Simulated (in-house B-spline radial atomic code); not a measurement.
Settings and results of a run for Pu+. Method: scalar-relativistic (X2C) r2SCAN, spin-polarised, spherical fractional occupations, Fermi nucleus of rms radius 5.8948 fm. Calculated with a radial B-spline atomic code at the basis-set limit.

Command:
```bash
python run_scf.py task.json out
```
Settings (nuclear radius in fm, mass in u):
```
Z                94
configuration    [Rn] 5f6 7s1
hamiltonian      x2c
method           r2scan
spin_polarised   True
nucleus          fermi
rms_radius       5.8948
atomic_mass      244.0642
speed_of_light   137.035999084
```

Output (hartree, bohr):
```
 radial grid: 80 intervals, B-splines of order 8, outer radius 60 bohr

 iter        energy (Eh)    residual
    1      -29580.202950    2.41e-01
    2      -29580.221740    2.53e-03
    3      -29580.221777    1.24e-03
    4      -29580.221785    6.76e-04
    5      -29580.221789    6.99e-05
    6      -29580.221789    1.92e-05
    7      -29580.221789    5.23e-06
    8      -29580.221789    3.76e-06
    9      -29580.221789    5.60e-07

 total energy                    -29580.22179
 kinetic                           36649.6817
 electron-nucleus                 -76753.4232
 Hartree                           11029.2426
 exchange-correlation               -505.7229

 orbital      occ     eigenvalue          <r>       <r^2>       <1/r>       r_max
 1s up      1.000     -4474.1580    0.0122706 0.000218609     148.234    0.006726
 1s down    1.000     -4474.1577    0.0122706 0.000218609     148.234    0.006726
 2s up      1.000      -844.5150    0.0544331  0.00358703     35.6195     0.04649
 2s down    1.000      -844.5153     0.054433  0.00358701     35.6195     0.04649
 2p up      3.000      -702.6924    0.0511178  0.00322274     25.5106     0.03924
 2p down    3.000      -702.6925    0.0511176  0.00322271     25.5107     0.03924
 3s up      1.000      -215.4371     0.142389   0.0233758     12.5255      0.1325
 3s down    1.000      -215.4066      0.14238   0.0233729     12.5268      0.1325
 3p up      3.000      -175.9326     0.146551    0.025053     9.88946       0.135
 3p down    3.000      -175.9011     0.146541   0.0250497      9.8904       0.135
 3d up      5.000      -139.9978     0.134621   0.0211918     8.89707       0.111
 3d down    5.000      -139.9738     0.134607   0.0211876     8.89791      0.1109
 4s up      1.000       -56.0144     0.309078    0.107976     5.24615       0.295
 4s down    1.000       -55.9998     0.309152    0.108024     5.24389      0.2951
 4p up      3.000       -42.9812     0.332077      0.1254     4.33373      0.3146
 4p down    3.000       -42.9712     0.332141    0.125438     4.33217      0.3146
 4d up      5.000       -29.4067     0.346111    0.137918     3.83962      0.3189
 4d down    5.000       -29.3948     0.346134    0.137911     3.83859       0.319
 5s up      1.000       -12.7192     0.643568    0.462989     2.28532      0.6118
 5s down    1.000       -12.6313     0.641181    0.459593     2.29757      0.6103
 5p up      3.000        -8.6511     0.721325    0.583939     1.90516      0.6769
 5p down    3.000        -8.5276     0.718004    0.578754     1.91727      0.6747
 4f up      7.000       -15.5811     0.340941    0.135823     3.47924      0.2763
 4f down    7.000       -15.5558     0.340873    0.135707     3.47898      0.2764
 5d up      5.000        -4.2223     0.847235    0.815536     1.56734      0.7653
 5d down    5.000        -4.0631     0.843424    0.809324     1.57812      0.7619
 6s up      1.000        -2.0991      1.42122     2.25898    0.952254         1.3
 6s down    1.000        -1.9570      1.44578     2.34092    0.932167        1.31
 6p up      3.000        -1.1168      1.75579     3.47727    0.739969        1.55
 6p down    3.000        -1.0131      1.78713      3.5975    0.722108       1.569
 5f up      6.000        -0.3355      1.38507     2.41623    0.980067      0.9926
 7s up      1.000        -0.3448      3.76265     15.8098    0.333229       3.341

 Slater integrals (Eh)
   F0(5f up,5f up)               0.665732
   F2(5f up,5f up)               0.322468
   F4(5f up,5f up)               0.207728
   F6(5f up,5f up)               0.151494
   F0(5f up,7s up)               0.299516
   G3(5f up,7s up)               0.021051
   F0(7s up,7s up)               0.239386
```

Cost of the run: 1.4 s on 1 thread of Arm Neoverse N1 (shared host).

One-electron X2C: radii and densities carry no picture-change correction, so inner-shell <1/r> comes out high (for 1s by about 2 % at Z = 33, 5 % at 54, 10 % at 75, 30 % at 118) and <r> low.
